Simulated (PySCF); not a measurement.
C₅H₅Cl, SMILES CC#C/C=C\Cl.

Coordinates come from a PBE0-D3(BJ)/def2-SVP optimisation. The structure was generated by enumeration; whether it is a known compound was not checked.

Two levels are set side by side: PBE/def2-TZVP (PySCF) and CAM-B3LYP/def2-TZVP (PySCF). Same geometry, gas phase. Differences are taken from unrounded values.

| quantity | CAM-B3LYP |
|---|---|
| orbital gap (eV) | 8.01 |
| highest occupied level (eV) | -7.90 |
| lowest empty level (eV) | 0.12 |
| dipole moment (D) | 1.30 |
| mean polarisability (bohr³) | 74.7 |

Problem. What does PBE give, and how far is it from CAM-B3LYP? (An estimate is asked for; the answer gives what the named calculation found.)

Solution. 
| quantity | PBE | PBE minus CAM-B3LYP |
|---|---|---|
| orbital gap (eV) | 3.77 | -4.24 |
| highest occupied level (eV) | -5.62 | 2.28 |
| lowest empty level (eV) | -1.84 | -1.96 |
| dipole moment (D) | 1.27 | -0.03 |
| mean polarisability (bohr³) | 78.2 | 3.4 |

Without exact exchange PBE keeps part of each electron's self-repulsion, which lifts occupied levels and narrows the gap. PBE's more diffuse valence density responds more strongly to a field. Differences between two approximate levels are no errors against the true value.

Rough cost on one machine, each run with all the roots and properties that it gave: CAM-B3LYP against PBE within a factor of 2.
